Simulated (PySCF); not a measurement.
Geometry:
```
atom   x (Å)   y (Å)   z (Å)
 Sn1   0.084   0.015   0.004
  N2   0.079  -0.010   2.321
  C3   0.022  -0.015   3.470
  C4  -0.051  -0.021   4.913
  H5   0.445   0.875   5.313
  H6   0.446  -0.919   5.305
  H7  -1.105  -0.022   5.227
  N8   0.057   0.027  -2.313
  C9   0.001   0.016  -3.462
 C10  -0.070   0.002  -4.906
 H11  -0.704  -0.834  -5.236
 H12   0.940  -0.121  -5.324
 H13  -0.500   0.947  -5.264
Cl14   2.470   0.028  -0.014
Cl15  -2.304   0.002   0.014
Cl16   0.068   2.401   0.033
Cl17   0.093  -2.373  -0.018
```

Geometry: PBE0-D3(BJ)/def2-SVP; GIAO shifts from PySCF 2.14.0 with density-fitted response routines, gas phase, scalar relativity only through the core potential, averaged over equivalent atoms.

At PBE0/pcSseg-1 (def2-TZVP on Sn) (278 basis functions, 3.1 min wall time on 1 thread of an Intel Xeon, shared host):
```tsv
atoms	δ (ppm)
N2/N8	254.7
C3/C9	115.7
C4/C10	0.9
H5/H6/H7/H11/H12/H13	2.19
Cl14/Cl15/Cl16/Cl17	346.6
```

Shifts are taken against calculated references (same method and geometry level): ¹⁵N (σ = 265.67 ppm) vs NH3; ¹³C (σ = 184.41 ppm), ¹H (σ = 31.27 ppm) against TMS; ³⁵Cl (σ = 943.27 ppm) against HCl.

Question: Predict the values at KT2/pcSseg-1 (def2-TZVP on Sn) on the same geometry.

Answer: 
| atoms | δ at KT2/pcSseg-1 (def2-TZVP on Sn) | change |
| --- | --- | --- |
| N2/N8 | 240.1 | -14.6 |
| C3/C9 | 103.6 | -12.1 |
| C4/C10 | 1.3 | +0.4 |
| H5/H6/H7/H11/H12/H13 | 2.20 | +0.01 |
| Cl14/Cl15/Cl16/Cl17 | 433.5 | +86.9 |

Scale: ¹⁵N (264.30 ppm) vs NH3; ¹³C (183.22 ppm) and ¹H (31.18 ppm) against TMS; HCl for ³⁵Cl (942.74 ppm) (reference shieldings calculated alike).

The largest change is at Cl14/Cl15/Cl16/Cl17 (chlorine bonded to Sn). Cost: 278 basis functions, 2.1 min wall time on 1 thread of an Intel Xeon, shared host.

Sn is described by an effective core potential, so it has no shielding of its own here; spin–orbit effects on the atoms bonded to it, which can be large, are absent, and the values of these neighbours are rough. Experimental scales use liquid or dissolved standards, which lie at an offset from isolated NH3 (liquid NH3: subtract about 20 ppm). Unscaled 15N shifts of sp2 nitrogen come out 20 to 40 ppm too high even then.
